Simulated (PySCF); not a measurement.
**Radial density of Cm⁷⁴⁺ (curium, charge +74)**

UHF, [Ar] 3d4, high-spin 5D determinant. All numbers are calculated (PySCF 2.14, the non-relativistic Hamiltonian (point nucleus), in an even-tempered Gaussian basis (16 s from 25 bohr⁻², ratio 2.5; 10 p from 33 bohr⁻², ratio 2.5; 7 d from 33 bohr⁻², ratio 2.5; 4 f from 120 bohr⁻², ratio 2.7; 3 g from 180 bohr⁻², ratio 2.7)).

```csv
r (bohr),4πr²ρ (e/bohr),4πr²(ρα − ρβ)
0.000266,0.5366,0.0000
0.000447,1.466,0.0000
0.000751,3.913,-0.0001
0.00126,10.03,-0.0002
0.00213,24.06,-0.0004
0.00358,51.59,-0.0009
0.00601,91.90,-0.0012
0.0101,122.4,0.0048
0.0170,117.0,0.1057
0.0286,129.0,1.2241
0.0481,162.5,8.6870
0.0810,99.34,29.1976
0.136,101.9,29.0736
0.229,20.55,3.7732
0.385,0.1834,0.0301
```

A non-relativistic calculation at this Z misses sizeable relativistic shifts. Spin-orbit coupling is strong in this species (close to jj coupling), so the high-spin LS determinant is a model state, not a physical level.
